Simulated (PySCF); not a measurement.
HBF, charge +1, singlet, at a GFN2-xTB geometry (a state made from the parent by changing its charge); CASCI(4,5)+NEVPT2/6-31G run with PySCF.

Input for PySCF:
```python
from pyscf import gto, scf, mcscf, mrpt
import numpy

mol = gto.M(
    atom='''
B    -0.000000   -0.000000   -0.640345
F     0.000000    0.000000    0.557288
H    -0.000000   -0.000000   -1.813872
''',
    basis='6-31g',
    charge=1,
    spin=0,
    verbose=4,
)

mf = scf.RHF(mol)
mf.kernel()
mc = mcscf.CASCI(mf, 5, 4)
mc.fix_spin_(ss=0.0)
mc.kernel()
occ = numpy.linalg.eigvalsh(mc.fcisolver.make_rdm1(mc.ci, mc.ncas, mc.nelecas))[::-1]
ss = mc.fcisolver.spin_square(mc.ci, mc.ncas, mc.nelecas)[0]
print('natural occupations', occ.round(4), ' <S^2>', round(ss, 4))
e2 = mrpt.NEVPT(mc).kernel()
print('E(NEVPT2) = %.10f' % (mc.e_tot + e2))
```

Predict the main parts of the log of this PySCF run.


```
PySCF version 2.14.0

[INPUT] verbose = 4
[INPUT] num. atoms = 3
[INPUT] num. electrons = 14
[INPUT] charge = 1
[INPUT] spin (= nelec alpha-beta = 2S) = 0
[INPUT] symmetry False subgroup None
[INPUT] Mole.unit = angstrom
[INPUT] Symbol           X                Y                Z      unit          X                Y                Z       unit  Magmom
[INPUT]  1 B      0.000000000000   0.000000000000  -0.640345000000 AA    0.000000000000   0.000000000000  -1.210076675235 Bohr   0.0
[INPUT]  2 F      0.000000000000   0.000000000000   0.557288000000 AA    0.000000000000   0.000000000000   1.053121692507 Bohr   0.0
[INPUT]  3 H      0.000000000000   0.000000000000  -1.813872000000 AA    0.000000000000   0.000000000000  -3.427721305017 Bohr   0.0

nuclear repulsion = 24.1465603513128
number of shells = 12
number of NR pGTOs = 48
number of NR cGTOs = 20
basis = 6-31g
ecp = {}

******** <class 'pyscf.scf.hf.RHF'> ********
method = RHF
initial guess = minao
damping factor = 0
level_shift factor = 0
DIIS = <class 'pyscf.scf.diis.CDIIS'>
diis_start_cycle = 1
diis_space = 8
diis_damp = 0
SCF conv_tol = 1e-09
SCF conv_tol_grad = None
SCF max_cycles = 50
direct_scf = True
direct_scf_tol = 1e-13
Set gradient conv threshold to 3.16228e-05
Initial guess from minao.
init E= -124.844398859239
  HOMO = -0.59317336081117  LUMO = 0.070542517714819  gap/eV = 18.06063
cycle= 1 E= -124.27902761573  delta_E= 0.565  |g|= 0.446  |ddm|= 1.43
  HOMO = -1.02096099256361  LUMO = -0.243673490411867  gap/eV = 21.15107
cycle= 2 E= -124.335154165692  delta_E= -0.0561  |g|= 0.235  |ddm|= 0.611
  HOMO = -0.998725891560985  LUMO = -0.211264073402592  gap/eV = 21.42793
cycle= 3 E= -124.343865073904  delta_E= -0.00871  |g|= 0.0539  |ddm|= 0.142
  HOMO = -0.985354010585828  LUMO = -0.195489267852419  gap/eV = 21.49331
cycle= 4 E= -124.344406655508  delta_E= -0.000542  |g|= 0.00505  |ddm|= 0.0365
  HOMO = -0.985991797789876  LUMO = -0.19636282511494  gap/eV = 21.48690
cycle= 5 E= -124.344417479823  delta_E= -1.08e-05  |g|= 0.000504  |ddm|= 0.00809
  HOMO = -0.986098291525652  LUMO = -0.196421486854514  gap/eV = 21.48820
cycle= 6 E= -124.344417586203  delta_E= -1.06e-07  |g|= 9.56e-05  |ddm|= 0.00089
  HOMO = -0.986103027261385  LUMO = -0.1964226026598  gap/eV = 21.48830
cycle= 7 E= -124.344417590173  delta_E= -3.97e-09  |g|= 2.11e-05  |ddm|= 0.00016
  HOMO = -0.986102870962264  LUMO = -0.19642414310302  gap/eV = 21.48825
cycle= 8 E= -124.344417590409  delta_E= -2.36e-10  |g|= 1.61e-06  |ddm|= 3.56e-05
  HOMO = -0.98610298146008  LUMO = -0.196423922368631  gap/eV = 21.48826
Extra cycle  E= -124.34441759041  delta_E= -9.95e-13  |g|= 5.29e-07  |ddm|= 1.88e-06
converged SCF energy = -124.34441759041

******** <class 'pyscf.mcscf.casci.CASCI'> ********
CAS (2e+2e, 5o), ncore = 5, nvir = 10
natorb = False
canonicalization = True
sorting_mo_energy = False
******** <class 'pyscf.fci.addons.SpinPenaltyFCISolver'> ********
max. cycles = 200
conv_tol = 1e-08
davidson only = True
linear dependence = 1e-12
level shift = 0.001
max iter space = 12
nroots = 1
pspace_size = 400
spin = None
Density matrix diagonal elements [1.99511069 1.9893279  0.00480979 0.006025   0.00472662]
CASCI converged
CASCI E = -124.353984702805  E(CI) = -6.72973557179077  S^2 = 0.0000000
natural occupations [1.9954 1.9894 0.0074 0.0046 0.0031]  <S^2> 0.0

******** <class 'pyscf.mrpt.nevpt2.NEVPT'> ********
NEVPT2 (2e+2e, 5o), ncore = 5, nvir = 10
root = 0
Natural occ [1.99544961 1.98944547 0.00738939 0.00460905 0.00310647]
Natural orbital (expansion on meta-Lowdin AOs) in CAS space
               #1        #2        #3        #4        #5
0 B 1s          -0.00000   0.00957   0.00000  -0.00516  -0.00000
0 B 2s           0.00000  -0.56664  -0.00000   0.69319   0.00000
0 B 3s           0.00000   0.05125  -0.00000   0.25719   0.00000
0 B 2px          0.20029   0.00000   0.57516  -0.00000   0.74515
0 B 2py          0.25834  -0.00000   0.74184   0.00000  -0.57773
0 B 2pz         -0.00000   0.50518  -0.00000   0.21620   0.00000
0 B 3px         -0.03147   0.00000   0.06873  -0.00000   0.08811
0 B 3py         -0.04059   0.00000   0.08865   0.00000  -0.06831
0 B 3pz          0.00000  -0.10856  -0.00000   0.11435   0.00000
1 F 1s           0.00000  -0.00006   0.00000  -0.00018  -0.00000
1 F 2s           0.00000  -0.03306   0.00000  -0.20732  -0.00000
1 F 3s          -0.00000  -0.02527   0.00000  -0.10096  -0.00000
1 F 2px          0.57812   0.00000  -0.19613   0.00000  -0.24321
1 F 2py          0.74569   0.00000  -0.25297  -0.00000   0.18856
1 F 2pz          0.00000  -0.12188  -0.00000   0.19972   0.00000
1 F 3px         -0.00931   0.00000  -0.03787  -0.00000  -0.04900
1 F 3py         -0.01200   0.00000  -0.04885  -0.00000   0.03799
1 F 3pz          0.00000   0.00784   0.00000   0.06966   0.00000
2 H 1s           0.00000  -0.61919   0.00000  -0.50942  -0.00000
2 H 2s           0.00000   0.09575  -0.00000  -0.18993  -0.00000
<CAS-nat-orb|mo-hf>  6      6        0.99991476
<CAS-nat-orb|mo-hf>  7      7        0.99997038
<CAS-nat-orb|mo-hf>  8      8        0.60701266
<CAS-nat-orb|mo-hf>  8      9        0.79458489
<CAS-nat-orb|mo-hf>  9      10       0.99997038
<CAS-nat-orb|mo-hf>  10     8        0.79465262
<CAS-nat-orb|mo-hf>  10     9       -0.60706442
Sr    (-1)',   E = -0.01074182328721
Si    (+1)',   E = -0.01016013674874
Sijrs (0)  ,   E = -0.04844215554717
Sijr  (+1) ,   E = -0.02098551787843
Srsi  (-1) ,   E = -0.03510600279398
Srs   (-2) ,   E = -0.01074575832969
Sij   (+2) ,   E = -0.00421053294965
Sir   (0)' ,   E = -0.02573106386418
Nevpt2 Energy = -0.166122991399041
E(NEVPT2) = -124.5201076942
```
